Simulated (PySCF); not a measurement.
Spectra and structures to be paired. Computed, not measured: TDDFT PBE0/def2-SVPD, vertical, gas phase, core orbitals frozen in the response (PySCF 2.14.0, density-fitted response routines). Geometries: PBE0-D3(BJ)/def2-SVP; one conformer of each isolated species. Triplets are in the Tamm–Dancoff approximation. Relativistic effects are left out although some hold elements past zinc.

A. `[CH3][Ge]([CH3])([CH3])[C]#N`
B. `C=[CH][Ge]([O]C)([O]C)[O]C`
C. `NC[SiH2]N[SiH3]`
D. `[GeH]([CH3])([CH3])[CH3]`

Lowest singlet levels (six at most, fewer where fewer were computed) with oscillator strengths:

1. 7.20 eV (f 0.000); 7.49 eV (f 0.033 summed over 2 states); 7.91 eV (f 0.132 summed over 2 states); 8.16 eV (f 0.000 summed over 2 states); 8.21 eV (f 0.171); 8.22 eV (f 0.000); T1 5.89 eV
2. 5.97 eV (f 0.010); 6.18 eV (f 0.002); 6.53 eV (f 0.040); 6.69 eV (f 0.009); 7.09 eV (f 0.012); 7.12 eV (f 0.029); T1 5.67 eV
3. 7.75 eV (f 0.104 summed over 2 states); 8.02 eV (f 0.003); 8.38 eV (f 0.000); 8.40 eV (f 0.106 summed over 3 states); 8.56 eV (f 0.174 summed over 2 states); 8.80 eV (f 0.158 summed over 2 states); T1 7.57 eV
4. 5.91 eV (f 0.010); 6.08 eV (f 0.008); 6.22 eV (f 0.006); 6.73 eV (f 0.012); 6.81 eV (f 0.077); 7.06 eV (f 0.021); T1 4.21 eV

Problem. Match each spectrum to its molecule.

Solution. 1 = A, 2 = C, 3 = D, 4 = B.
- A: S1 at 7.20 eV, HOMO-1/HOMO→LUMO+1/LUMO+2 (≥62%), HOMO-3→LUMO+1/LUMO+2 (≥14%); Löwdin shares by element: HOMO (one of a set within 0.03 eV) carbon 41% or more, germanium 16%, nitrogen 15% (atoms not listed hold the other 29%); LUMO carbon 30% or more, germanium 24% (atoms not listed hold the other 46%); HOMO -8.86 and LUMO 0.13 eV; point group C3v, 4 of its 9 listed states under f = 0.0005.
- B: S1 at 5.91 eV, HOMO→LUMO (56%), HOMO-1→LUMO (31%); Löwdin shares by element: HOMO oxygen 51% or more, carbon 17% or more (atoms not listed hold the other 31%); LUMO carbon 70% or more, germanium 8%, hydrogen 5% or more (atoms not listed hold the other 17%); HOMO -7.84 and LUMO -0.77 eV.
- C: S1 at 5.97 eV, HOMO→LUMO (92%); Löwdin shares by element: HOMO nitrogen 55%, silicon 8% or more, carbon 8% (atoms not listed hold the other 29%); LUMO silicon 39%, nitrogen 8% or more, hydrogen 6% or more (atoms not listed hold the other 47%); HOMO -7.05 and LUMO 0.20 eV.
- D: S1 at 7.75 eV, HOMO-1/HOMO→LUMO (≥92%); Löwdin shares by element: HOMO (one of a set within 0.03 eV) carbon 53% or more, germanium 22%, hydrogen 5% or more (atoms not listed hold the other 21%); LUMO carbon 30%, germanium 29% (atoms not listed hold the other 42%); HOMO -8.33 and LUMO 0.56 eV.
B and C have S1 within 0.07 eV of each other; their strongest listed levels stand at 6.81 eV (f 0.077) and 6.53 eV (f 0.040).

A slash joins orbitals within 0.01 eV of each other, whose weights are summed (≥ marks a lower bound).

Without π bonds the low states are Rydberg-like; a valence basis with one diffuse set may place them up to an eV too high.

Timing: 4 timed runs behind this (TDDFT PBE0/def2-SVPD; inputs of 14 to 21 atoms) took 39 s to 3 min of wall time each, on 1 to 2 threads of various Arm Neoverse and Intel Xeon processors. The hosts were shared with other jobs.
